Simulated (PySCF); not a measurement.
dichloromethane (CH2Cl2), singlet, at a GFN2-xTB geometry; DF-MP2/cc-pVDZ (PySCF).

A correct input:

PySCF was given this input:
```python
from pyscf import gto, scf, mp

mol = gto.M(
    atom='''
C    -0.01277935    0.00575548    0.78091376
Cl    0.02591339    1.46008427   -0.22991785
Cl   -0.01872900   -1.46331993   -0.20910236
H    -0.92568470    0.02391950    1.37405321
H     0.88022607   -0.00344613    1.40380793
''',
    basis='cc-pvdz',
    verbose=4,
)

mf = scf.RHF(mol)
mf = mf.density_fit(auxbasis='def2-universal-jkfit')
mf.kernel()

pt = mp.MP2(mf, frozen=11)
pt.kernel()
print('E(MP2) = %.10f' % pt.e_tot)
```

It converges to -958.44635 Eh.

Edit:
```diff
-pt = mp.MP2(mf, frozen=11)
+pt = mp.MP2(mf, frozen=[1, 2, 3, 4, 5, 6, 7, 8, 9, 10, 11])
 pt.kernel()
```

### Question
What does the program do after this edit?

### Answer
The frozen orbitals were listed from 1, but PySCF counts from 0. The run ends without an error, but with the wrong result: -958.40400 Eh against -958.44635 Eh for the correct input (26.57 kcal/mol). Signs: MP2 correlation energy -0.3727 Eh in place of -0.4151 Eh.

Edit:
```diff
-pt = mp.MP2(mf, frozen=11)
+pt = mp.MP2(mf)
 pt.kernel()
```

### Question
What happens when this is run?

### Answer
frozen was left out, so core electrons are correlated in a valence basis. The run ends without an error, but with the wrong result: -958.46111 Eh against -958.44635 Eh for the correct input (-9.26 kcal/mol). Signs: MP2 correlation energy -0.4298 Eh in place of -0.4151 Eh.

Edit:
```diff
-pt = mp.MP2(mf, frozen=11)
+pt = mf.MP2(frozen=11)
 pt.kernel()
```

### Question
Predict the outcome of the edited job.

### Answer
frozen was passed through mf.MP2(...) on a density-fitted mean field. The run ends without an error, but with the wrong result: -958.46111 Eh against -958.44635 Eh for the correct input (-9.26 kcal/mol). Signs: MP2 correlation energy -0.4298 Eh in place of -0.4151 Eh.

Edit:
```diff
-pt = mp.MP2(mf, frozen=11)
-pt.kernel()
+pt = mp.MP2(mf)
+pt.kernel(11)
 print('E(MP2) = %.10f' % pt.e_tot)
```

### Question
What does the program do after this edit?

### Answer
The core count was passed to kernel() in place of the constructor. The run ends without an error, but with the wrong result: -958.46111 Eh against -958.44635 Eh for the correct input (-9.26 kcal/mol). Signs: MP2 correlation energy -0.4298 Eh in place of -0.4151 Eh.
